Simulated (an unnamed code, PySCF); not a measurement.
Reaction (SMILES): CN(C)[SiH3] → CN(C)[SiH2] + H atom (the H-Si bond at the site shown breaks; other sites are not compared here)
Structures are relaxed separately at B3LYP-D3(BJ)/def2-TZVP in the unnamed code, one conformer each, not searched for the lowest. Frequencies are from the unnamed code or PySCF.

Wanted: bond dissociation energy (enthalpy at 298 K, with B3LYP-D3(BJ) rigid-rotor harmonic-oscillator terms), in kJ/mol. Cores are frozen in the correlated levels unless marked. UHF or UKS for open shells. No spin-orbit coupling. No relativistic terms. CBS(X,Y): correlation extrapolated as X^-3; Hartree-Fock from the larger set. The bracket is a focal-point correction in the basis named.

```tsv
level	program	bond dissociation energy (kJ/mol)
BHLYP/def2-TZVPD	unnamed code	368.5
```

Question: Predict the RI-MP2/CBS(cc-pV(T+d)Z,cc-pV(Q+d)Z)+[CCSD(T)-MP2]/cc-pV(T+d)Z result (unnamed code).

Answer: 376.6 kJ/mol, so BHLYP/def2-TZVPD differs from it by -8.1 kJ/mol.
